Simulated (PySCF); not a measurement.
Ligand exchange on a metal centre used in film growth or etching (MOX3, M = Nb). Gas-phase values, no solvent. One relaxed conformer stands for each flexible species; it need not be the lowest. In the def2 sets, heavy atoms carry core potentials. All members: neutral, multiplicity 1. Level: B3LYP-D3(BJ)/def2-TZVP // TPSS-D3(BJ)/def2-SVP (PySCF), beside PBE-D3(BJ)/def2-TZVP // TPSS-D3(BJ)/def2-SVP (PySCF) at the same geometries. B3LYP has the VWN-RPA correlation part, as in Gaussian. 

| species | HOMO–LUMO gap, PBE (eV) | HOMO–LUMO gap, B3LYP-D3(BJ) (eV) |
|---|---|---|
| [Nb(=O)(SH)3] | 3.09 | 4.49 |
| [Nb(=O)(H)3] | 4.04 | 5.83 |
| [Nb(=O)(OCH3)3] | 5.25 | 7.13 |
| [Nb(=O)(F)3] | 5.61 | withheld |
| [Nb(=O)(OH)3] | 5.83 | 7.83 |

Q: Fit y = a + b·x, y being the HOMO–LUMO gap at the first level, to the 4 complete rows by least squares, with x = the PBE value in eV. Give a, b and the rms residual, and predict the withheld value.

A: Means of the 4 rows: x̄ = 4.5525, ȳ = 6.32 eV. Σ(x − x̄)² = 4.5201 and Σ(x − x̄)(y − ȳ) = 5.4215, so b = 1.199 and a = ȳ − b·x̄ = 0.862 eV. The rms residual is 0.075 eV. At x = 5.61 the line gives 7.59 eV. The run for [Nb(=O)(F)3] gave 7.54 eV, so the line is off by 0.05 eV, within twice the rms residual.

Codes: PySCF.
